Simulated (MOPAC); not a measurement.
Job for MOPAC: AM1 on H6InN (SMILES N.[InH3]), a point of a bond scan (R = 2.090 Å).

```
AM1 1SCF PRECISE CHARGE=0 THREADS=1
H6InN

In    -0.31955275 1    -0.04954558 1     0.23611155 1
H      0.71179326 1    -0.95313350 1     1.81287649 1
H     -0.72353603 1     1.64023886 1     0.35273930 1
H     -1.21100691 1    -1.05393768 1    -0.87234772 1
N      1.61916781 1     0.25104651 1    -1.19637280 1
H      1.35600044 1     0.69551979 1    -2.06912962 1
H      2.04781425 1    -0.64205645 1    -1.41350722 1
H      2.31473594 1     0.83317866 1    -0.74269321 1
```

It printed:

```
*******************************************************************************
 **                                                                           **
 **                              MOPAC v23.2.5                                **
 **                                                                           **
 *******************************************************************************
 ** MOPAC's Digital Object Identifier: https://doi.org/10.5281/zenodo.6511958 **
 **                                                                           **
 ** Please cite the open-source release paper for use of this MOPAC version:  **
 ** J. E. Moussa and J. J. P. Stewart (2026)                                  **
 ** MOPAC: An open-source semiempirical molecular orbital program             **
 ** J. Open Source Softw., 11(119), 8025, https://doi.org/10.21105/joss.08025 **
 *******************************************************************************

                              AM1 CALCULATION RESULTS

 *******************************************************************************
 *  AM1        - The AM1 Hamiltonian to be used
 *
 *
 *
 *                 CHARGE ON SYSTEM = 0
 *
 *
 *
 *  PRECISE    - TIGHTER CRITERIA TO BE USED
 *  1SCF       - DO 1 SCF AND THEN STOP
 *  THREADS=1  - MULTI-THREADING NOT USED
 *  T=         - A TIME OF 172800.0 SECONDS REQUESTED
 *  DUMP=N     - RESTART FILE WRITTEN EVERY 7200.0 SECONDS REQUESTED
 *******************************************************************************
AM1 1SCF PRECISE CHARGE=0 THREADS=1
 H6InN

   ATOM   CHEMICAL          X               Y               Z
  NUMBER   SYMBOL      (ANGSTROMS)     (ANGSTROMS)     (ANGSTROMS)

     1      In         -0.31955275  *  -0.04954558  *   0.23611155  *
     2       H          0.71179326  *  -0.95313350  *   1.81287649  *
     3       H         -0.72353603  *   1.64023886  *   0.35273930  *
     4       H         -1.21100691  *  -1.05393768  *  -0.87234772  *
     5       N          1.61916781  *   0.25104651  *  -1.19637280  *
     6       H          1.35600044  *   0.69551979  *  -2.06912962  *
     7       H          2.04781425  *  -0.64205645  *  -1.41350722  *
     8       H          2.31473594  *   0.83317866  *  -0.74269321  *



          CARTESIAN COORDINATES

    NO.       ATOM           X           Y           Z

     1        In         -0.3196     -0.0495      0.2361
     2         H          0.7118     -0.9531      1.8129
     3         H         -0.7235      1.6402      0.3527
     4         H         -1.2110     -1.0539     -0.8723
     5         N          1.6192      0.2510     -1.1964
     6         H          1.3560      0.6955     -2.0691
     7         H          2.0478     -0.6421     -1.4135
     8         H          2.3147      0.8332     -0.7427

  H: (AM1): M.J.S. DEWAR ET AL, J. AM. CHEM. SOC. 107 3902-3909 (1985)
  N: (AM1): M.J.S. DEWAR ET AL, J. AM. CHEM. SOC. 107 3902-3909 (1985)
 In: (AM1): J. J. P. STEWART, J. MOL. MOD., 10, 155-164 (2004)

           Empirical Formula: H6 N In  =     8 atoms



      MOLECULAR POINT GROUP   :   Cs


      RHF CALCULATION, NO. OF DOUBLY OCCUPIED LEVELS = 7


 -------------------------------------------------------------------------------
 AM1 1SCF PRECISE CHARGE=0 THREADS=1
 H6InN



     1SCF WAS SPECIFIED, SO BFGS WAS NOT USED
     SCF FIELD WAS ACHIEVED


                              AM1 CALCULATION
                                                       MOPAC v23.2.5 Linux




          FINAL HEAT OF FORMATION =         17.91624 KCAL/MOL =      74.96155 KJ/MOL


          COSMO AREA              =        101.25 SQUARE ANGSTROMS
          COSMO VOLUME            =         82.66 CUBIC ANGSTROMS

          IONIZATION POTENTIAL    =          9.561474 EV
          HOMO LUMO ENERGIES (EV) =         -9.561 -0.430
          NO. OF FILLED LEVELS    =          7
          MOLECULAR WEIGHT        =        134.8741         POINT GROUP:  Cs

          MOLECULAR DIMENSIONS (Angstroms)

            Atom       Atom       Distance
            H     6    H     2     4.26650
            H     7    H     3     3.83419
            H     8    H     4     3.69485


          SCF CALCULATIONS        =          1





   ATOM   CHEMICAL          X               Y               Z
  NUMBER   SYMBOL      (ANGSTROMS)     (ANGSTROMS)     (ANGSTROMS)

     1      In         -0.31955275  *  -0.04954558  *   0.23611155  *
     2       H          0.71179326  *  -0.95313350  *   1.81287649  *
     3       H         -0.72353603  *   1.64023886  *   0.35273930  *
     4       H         -1.21100691  *  -1.05393768  *  -0.87234772  *
     5       N          1.61916781  *   0.25104651  *  -1.19637280  *
     6       H          1.35600044  *   0.69551979  *  -2.06912962  *
     7       H          2.04781425  *  -0.64205645  *  -1.41350722  *
     8       H          2.31473594  *   0.83317866  *  -0.74269321  *

                             CARTESIAN COORDINATES

   1   In       -0.319552750    -0.049545580     0.236111550
   2    H        0.711793260    -0.953133500     1.812876490
   3    H       -0.723536030     1.640238860     0.352739300
   4    H       -1.211006910    -1.053937680    -0.872347720
   5    N        1.619167810     0.251046510    -1.196372800
   6    H        1.356000440     0.695519790    -2.069129620
   7    H        2.047814250    -0.642056450    -1.413507220
   8    H        2.314735940     0.833178660    -0.742693210


           Empirical Formula: H6 N In  =     8 atoms



      MOLECULAR POINT GROUP   :   Cs


                  EIGENVALUES
 -35.06641 -17.81336 -17.81244 -16.26628 -12.56929 -10.02067  -9.56147  -0.43030
   1.33664   2.21176   2.40362   2.58509   4.11754   4.12333


              NET ATOMIC CHARGES AND DIPOLE CONTRIBUTIONS

  ATOM NO.   TYPE          CHARGE      No. of ELECS.   s-Pop       p-Pop
    1         In          -0.511798        3.5118     1.36019     2.15161
    2          H           0.069474        0.9305     0.93053
    3          H           0.061115        0.9389     0.93889
    4          H           0.061115        0.9389     0.93889
    5          N          -0.213354        5.2134     1.49875     3.71460
    6          H           0.177575        0.8224     0.82243
    7          H           0.177937        0.8221     0.82206
    8          H           0.177937        0.8221     0.82206
 DIPOLE           X         Y         Z       TOTAL
 POINT-CHG.     3.681     0.475    -2.510     4.480
 HYBRID         1.135     0.276    -1.059     1.577
 SUM            4.816     0.752    -3.569     6.041


          ATOMIC ORBITAL ELECTRON POPULATIONS

     Atom    s        px        py        pz
    1 In   1.36019   0.52763   0.90970   0.71428
    2  H   0.93053
    3  H   0.93889
    4  H   0.93889
    5  N   1.49875   1.34374   1.12825   1.24261
    6  H   0.82243
    7  H   0.82206
    8  H   0.82206

 **********************
 *                    *
 * JOB ENDED NORMALLY *
 *                    *
 **********************




 == MOPAC DONE ==
```

The run finished.

Cost: around 0.010 core-seconds (rough).
